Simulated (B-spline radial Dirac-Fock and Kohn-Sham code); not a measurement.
**The M5-N67N67 Auger spectrum of Pa²⁺**

System: protactinium as Pa²⁺, [Rn] 5f2 6d1, inside a Watson sphere of charge -2 and radius 1.8 Å (a model of the Madelung potential; inside it an electron's potential energy is raised by 16.0 eV).

Input file task.json (cfg lists n, l and occupation; rrms is the nuclear radius in fm):

```json
{"items": [{
  "Z": 91,
  "q": 2,
  "cfg": [[1, 0, 2], [2, 0, 2], [2, 1, 6], [3, 0, 2], [3, 1, 6], [3, 2, 10], [4, 0, 2], [4, 1, 6], [4, 2, 10], [4, 3, 14], [5, 0, 2], [5, 1, 6], [5, 2, 10], [5, 3, 2], [6, 0, 2], [6, 1, 6], [6, 2, 1]],
  "A": 231,
  "rrms": 5.6995,
  "watson": [-2, 1.8],
  "do": ["binding", "quiet", "double"]
}]}
```

Run with: `python xray_run.py task.json out`

Calculated with a radial atomic solver, using Dirac-Fock (average of configuration) total-energy differences with a finite nucleus, the Breit interaction including its frequency dependence, and self-energy and vacuum-polarisation corrections. The two-hole levels come from diagonalising the Coulomb interaction among the jj configurations; intensities are independent-particle Coulomb rates. Kinetic energies are from the vacuum level. Correlation and solid-state effects are left out. Open outer shells are spectators and are not coupled to the holes.

```tsv
kinetic energy (eV)	J	leading jj holes (weight)	leading LS term (weight)	intensity (%)
2652.3	0	N6N6 (0.91)	¹S0 (0.72)	0.3
2664.1	2	N6N6 (0.91)	¹D2 (0.48)	1.0
2669.2	4	N6N6 (0.99)	³H4 (0.65)	0.6
2670.0	1	N6N7 (1.00)	³P1 (1.00)	0.3
2671.5	6	N6N7 (0.97)	¹I6 (0.96)	43.4
2673.2	2	N6N7 (0.85)	³P2 (0.57)	1.3
2674.8	0	N7N7 (0.91)	³P0 (0.72)	0.4
2677.9	3	N6N7 (1.00)	³F3 (1.00)	2.7
2678.4	4	N6N7 (0.99)	³F4 (0.36)	6.6
2680.1	5	N6N7 (1.00)	³H5 (1.00)	9.2
2683.0	2	N7N7 (0.94)	¹D2 (0.51)	3.6
2688.0	4	N7N7 (1.00)	³F4 (0.60)	9.2
2689.5	6	N7N7 (0.97)	³H6 (0.96)	21.1
```

The strongest line, by its leading LS label ¹I6, lies at 2671.5 eV. The mean weight of the leading component is 0.96 in jj and 0.73 in LS coupling, so jj labels describe these levels better.
